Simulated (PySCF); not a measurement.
The PySCF input:
```python
from pyscf import gto, scf, dft

mol = gto.Mole()
mol.atom = '''
    C    -2.90171003   -0.53533321   -0.17232952
    C    -1.56411184   -0.63052003   -0.91831899
    Ge    0.15768842   -0.00141920    0.20725978
    F    -0.51765649    0.59867036    1.60935380
    Cl    1.43990351   -1.41767145    0.54180728
    Cl    0.90274154    1.64487104   -0.70301413
    H    -3.08658651   -0.07672185    0.76574937
    H    -3.81836725   -0.94230992   -0.68596071
    H    -1.56995233   -1.00552060   -1.86736687
'''
mol.basis = 'sto-3g'
mol.verbose = 4
mol.build()

mf = dft.RKS(mol)
mf.xc = 'r2scan'
mf.kernel()
g = mf.nuc_grad_method()
grad = g.kernel()
```

Question: What is the computed dipole moment (PySCF with R2SCAN/STO-3G, gradient)?

Answer: 1.80 D

Question: Estimate the Mulliken (on the basis functions themselves) charges in atom order that R2SCAN/STO-3G, gradient returns for this input.

Answer: C1 -0.16, C2 -0.20, Ge3 0.89, F4 -0.19, Cl5 -0.29, Cl6 -0.31, H7 0.09, H8 0.08, H9 0.10

Question: Give the number of basis functions at the level R2SCAN/STO-3G, gradient.

Answer: 54

Question: What is the computed HOMO energy (R2SCAN/STO-3G, gradient)?

Answer: -4.33 eV

Question: Give the HOMO-LUMO gap at the level R2SCAN/STO-3G, gradient.

Answer: 4.95 eV
